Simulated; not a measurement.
Isolated molecules relaxed with PBE0-D4/def2-TZVP; ΔE leaves out vibrations. CCSD(T)/CBS adds triple-zeta CCSD(T) − MP2 to the extrapolated MP2 energy (def2 sets, frozen cores). DFT in def2-TZVPP. B3LYP here is the variant with VWN-RPA as its local correlation; programs differ in this.

Reaction (formal exchange of groups at the Si–C bond): `BC(F)([SiH3])[SiH3]` + `CSC` → `CS[SiH3]` + `BC(C)(F)[SiH3]`

Task: Is it downhill or uphill in electronic energy at CCSD(T)/CBS, and by how much? (Estimate.)

Result: Computed: Downhill: ΔE = -54.1 kJ/mol.

Task: What do these levels give: r2SCAN-D4, PBE0-D4, B3LYP-D4, PBE, HF/def2-TZVPP, MP2/def2-TZVPP, SCS-MP2/def2-TZVPP, CCSD/def2-TZVPP, CCSD(T)/def2-TZVPP, HF/def2-QZVPP, SCS-MP2/def2-QZVPP, CCSD/CBS(def2)? (Estimate.)

Result: Computed: r2SCAN-D4 -58.2, PBE0-D4 -57.6, B3LYP-D4 -51.3, PBE -58.2, HF/def2-TZVPP -48.8, MP2/def2-TZVPP -55.8, SCS-MP2/def2-TZVPP -52.6, CCSD/def2-TZVPP -53.0, CCSD(T)/def2-TZVPP -54.0, HF/def2-QZVPP -48.2, SCS-MP2/def2-QZVPP -52.5, CCSD/CBS(def2) -53.1 kJ/mol.

Largest T1 diagnostic among the species: 0.014.

In def2-TZVPP, CCSD(T) changes the Hartree–Fock value by −5.2 kJ/mol (the triples alone add −1.0 kJ/mol) and MP2 changes it by −7.0 kJ/mol.

Wall times of runs on species here (9 to 13 atoms): PBE0-D4/def2-TZVPP single point (4 runs), 1.2 to 3.3 s each; PBE0-D4/def2-TZVP vibrational analysis (3 runs), 39 to 74 s each. They ran on 2 to 4 threads of AMD EPYC 9R45 or Arm Neoverse V2 (where recorded). Some hosts were shared, so the times are rough. The program was a development build.
